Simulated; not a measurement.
Computed with an electronic-structure code on PBE0-D4/def2-TZVP structures; ΔE is electronic, products minus reactants. CCSD(T)/CBS is the MP2 limit (def2-TZVPP, def2-QZVPP) plus CCSD(T) − MP2 in def2-TZVPP, frozen cores. Functionals use def2-TZVPP. B3LYP here is the variant with VWN-RPA as its local correlation; programs differ in this. HSE06 is defined as in plane-wave codes. One conformer a species, not always the lowest.

Reaction (isomerisation): `NC#C[SiH3]` → `N=C1C[SiH2]1`

Q: Is it downhill or uphill in electronic energy at CCSD(T)/CBS, and by how much? (Estimate.)

A: Computed: Uphill: ΔE = +55.5 kJ/mol.

Q: What do these levels give: PBE0-D4, B3LYP-D4, HSE06-D4, B2PLYP, PBE, B3LYP, r2SCANh, HSE06, BHLYP, RPA@PBE/def2-TZVPP, MP2/def2-SVP, MP2/def2-QZVPP? (Best estimate.)

A: The calculation gave: PBE0-D4 40.1, B3LYP-D4 57.7, HSE06-D4 40.1, B2PLYP 63.6, PBE 35.3, B3LYP 61.3, r2SCANh 46.9, HSE06 41.7, BHLYP 69.3, RPA@PBE/def2-TZVPP 45.9, MP2/def2-SVP 63.0, MP2/def2-QZVPP 64.2 kJ/mol.

Q: What do rigid-rotor, harmonic-oscillator terms from PBE0-D4/def2-TZVP frequencies (298.15 K, 1 bar) make of the CCSD(T)/CBS value? (Best estimate.)

A: Computed: ΔZPE = +4.2 kJ/mol, ΔH = +56.2 kJ/mol, ΔS = -36 J/(mol·K), ΔG = +67.0 kJ/mol. Modes under 50 cm⁻¹ make the entropy rough.

Largest T1 diagnostic among the species: 0.014.

Leaving LDA and LC-ωPBE aside and taking each functional with its dispersion term where it has one, the values, not all of them listed here, spread over 35.3 kJ/mol, from revPBE-D4 to BHLYP-D4. LDA lies −6.8 kJ/mol from PBE without D4. From r2SCAN to r2SCAN0 (25 % exact exchange), in def2-TZVPP and without D4, ΔE moves by +4.0 kJ/mol.

Wall times of runs on species here (9 atoms): revPBE-D4/def2-TZVPP single point (2 runs), 2.2 to 2.3 s each; CCSD(T)/def2-SVP single point (2 runs), 2.8 to 2.9 s each; PBE0-D4/def2-TZVPP single point (2 runs), 2.8 to 3.1 s each; B3LYP-D4/def2-TZVPP single point (2 runs), 4.6 to 4.8 s each; PBE0-D4/def2-TZVP relaxation (2 runs), 18 to 27 s each; PBE0-D4/def2-TZVP vibrational analysis (2 runs), 2 to 2.1 min each. They ran on 2 threads of Arm Neoverse V1. The hosts were shared with other jobs. The program was a development build.
